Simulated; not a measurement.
Gas-phase electronic energies from the program, PBE0-D4/def2-TZVP geometries. CCSD(T)/CBS is the MP2 limit (def2-TZVPP, def2-QZVPP) plus CCSD(T) − MP2 in def2-TZVPP, frozen cores. This one scheme is used for every species. Functionals use def2-TZVPP. B3LYP here is the variant with VWN-RPA as its local correlation; programs differ in this. HSE06 is defined as in plane-wave codes. For Ge outer-core shells are correlated without core-valence functions, which leaves a few kJ/mol of doubt a bond. Scalar relativity is left out up to krypton. Each species was taken in one conformer, which may not be the lowest.

`NC#[C][GeH3]` + `CN[SiH3]` → `[SiH3]N[CH2][GeH3]` + `C#CN`  (formal exchange of groups at a Ge–C bond)

```tsv
level	ΔE (kJ/mol)	difference from CCSD(T)/CBS
LDA (SPW92)	39.1	-3.7
PBE-D4	41.8	-1.0
revPBE-D4	40.9	-1.9
BLYP-D4	40.2	-2.6
r2SCAN-D4	46.9	4.1
B97M-V	50.4	7.6
B3LYP-D4	43.1	0.3
r2SCANh-D4	47.2	4.4
r2SCAN0-D4	47.7	4.9
HSE06-D4	44.9	2.1
BHLYP-D4	46.9	4.1
CAM-B3LYP-D4	44.0	1.2
ωB97X-V	45.4	2.6
ωB97M-V	43.5	0.7
B2PLYP	48.5	5.7
PBE-QIDH	49.4	6.6
PBE	44.6	1.8
revPBE	47.1	4.3
BLYP	46.0	3.2
PBE0	47.2	4.4
B3LYP	47.7	4.9
r2SCANh	48.0	5.2
r2SCAN0	48.6	5.8
HSE06	47.4	4.6
BHLYP	50.7	7.9
CAM-B3LYP	46.7	3.9
LC-ωPBE	46.5	3.7
RPA@PBE/def2-TZVPP	48.0	5.2
HF/def2-SVP	58.3	15.5
MP2/def2-SVP	50.7	7.9
CCSD/def2-SVP	49.2	6.4
CCSD(T)/def2-SVP	49.3	6.5
HF/def2-TZVPP	57.9	15.1
MP2/def2-TZVPP	48.8	6.0
SCS-MP2/def2-TZVPP	50.9	8.1
HF/def2-QZVPP	57.8	15.0
SCS-MP2/def2-QZVPP	48.6	5.8
HF/CBS(def2)	57.8	15.0
MP2/CBS(def2)	44.4	1.6
CCSD/CBS(def2)	43.3	0.5
CCSD(T)/CBS	42.8	0
```

Largest T1 diagnostic among the species: 0.012.

The D4 term adds −4.6 kJ/mol with B3LYP and −2.6 kJ/mol with PBE0; it sums over pairs of atoms, weighted by their polarisabilities, and B3LYP, whose exchange is more repulsive, gets the larger term. From BLYP to BHLYP (50 % exact exchange), in def2-TZVPP and without D4, ΔE moves by +4.7 kJ/mol. At CCSD(T), def2-SVP lies +6.5 kJ/mol from the extrapolated value and def2-TZVPP +4.4 kJ/mol.

CCSD(T)/CBS has its own doubt, a few kJ/mol and more with outer-core shells, so smaller differences from it don't rank the levels.

Wall times of runs on species here (6 to 13 atoms): revPBE-D4/def2-TZVPP single point (4 runs), 0.5 to 3.7 s each on 2 to 4 threads; PBE-D4/def2-TZVPP single point (4 runs), 0.6 to 4.6 s each on 2 to 4 threads; r2SCAN0-D4/def2-TZVPP single point (4 runs), 0.9 to 6 s each on 2 to 4 threads; r2SCAN-D4/def2-TZVPP single point (4 runs), 0.95 to 7.5 s each on 2 to 4 threads; PBE0-D4/def2-TZVP relaxation (4 runs), 4.1 to 52 s each on 2 to 4 threads; CCSD(T)/def2-QZVPP single point, 2.9 min on 2 threads. The processor was Arm Neoverse V1 (where recorded). Some hosts were shared, so the times are rough. The program was a development build.
